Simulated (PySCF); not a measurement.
Geometry:
| atom | x (Å) | y (Å) | z (Å) |
| --- | --- | --- | --- |
| W1 | -1.362 | -1.359 | 0.006 |
| Cl2 | -0.589 | -1.321 | 2.230 |
| Cl3 | -1.328 | -0.587 | -2.219 |
| O4 | -3.017 | -1.159 | 0.329 |
| O5 | -1.165 | -3.014 | -0.316 |
| O6 | 0.950 | -0.900 | -0.277 |
| C7 | 1.698 | -1.509 | -1.317 |
| C8 | 1.396 | 0.367 | 0.183 |
| C9 | 0.356 | 1.406 | -0.175 |
| O10 | -0.911 | 0.958 | 0.283 |
| C11 | -1.525 | 1.706 | 1.320 |
| H12 | 2.752 | -1.597 | -1.013 |
| H13 | 1.609 | -0.938 | -2.254 |
| H14 | 1.275 | -2.510 | -1.464 |
| H15 | 1.517 | 0.292 | 1.275 |
| H16 | 2.367 | 0.616 | -0.271 |
| H17 | 0.604 | 2.377 | 0.280 |
| H18 | 0.283 | 1.527 | -1.267 |
| H19 | -1.623 | 2.758 | 1.010 |
| H20 | -0.951 | 1.628 | 2.256 |
| H21 | -2.521 | 1.275 | 1.471 |

Geometry: PBE0-D3(BJ)/def2-SVP; GIAO shifts from PySCF 2.14, gas phase, scalar relativity only through the core potential, averaged over equivalent atoms.

At wB97X-D/pcSseg-1 (def2-TZVP on W) (274 basis functions):
| atoms | δ (ppm) |
| --- | --- |
| Cl2/Cl3 | 118.2 |
| O4/O5 | 918.1 |
| O6/O10 | 7.4 |
| C8/C9 | 70.1 |
| C7/C11 | 63.9 |
| H12/H13/H14/H19/H20/H21 | 3.83 |
| H15/H16/H17/H18 | 3.60 |

δ = σ(ref) − σ, references computed at the same level: ³⁵Cl (σref 939.37) against HCl; ¹⁷O (σref 333.19) vs H2O; ¹³C (σref 184.54) and ¹H (σref 31.38) against TMS.

Predict the values at PBE0/pcSseg-1 (def2-TZVP on W) on the same geometry.

Results:


```
                  atoms  δ at PBE0/pcSseg-1 (def2-TZVP on W)  change
                Cl2/Cl3                                157.3   +39.1
                  O4/O5                                922.3    +4.2
                 O6/O10                                 13.8    +6.4
                  C8/C9                                 70.2    +0.1
                 C7/C11                                 63.8    -0.1
H12/H13/H14/H19/H20/H21                                 3.84   +0.01
        H15/H16/H17/H18                                 3.62   +0.02
```

Referencing at the same level of theory: ³⁵Cl (σref 943.27) against HCl; ¹⁷O (σref 334.56) vs H2O; ¹³C (σref 184.41) and ¹H (σref 31.27) vs TMS.

The largest change is at Cl2/Cl3 (chlorine bonded to W). Cost: 274 basis functions.

W is described by an effective core potential, so it has no shielding of its own here; spin–orbit effects on the atoms bonded to it, which can be large, are absent, and the values of these neighbours are rough. The averaged H atoms aren't alike in the static structure (σ from 27 to 29 ppm); the average presumes fast exchange among these sites. Unscaled 17O shifts of doubly bonded oxygen tend to come out too high, by tens of ppm or more. Experimental scales use liquid or dissolved standards, which lie at an offset from isolated H2O (liquid H2O: subtract about 36 ppm).

Wall-clock times with 21 atoms in the input: wB97X-D/pcSseg-1 W:def2-TZVP NMR shielding, 46 s; PBE0/pcSseg-1 W:def2-TZVP NMR shielding, 48 s. They ran on 2 threads of AMD EPYC 9R45. Each time covers all that its run computed. The hosts were shared, so the times are rough.
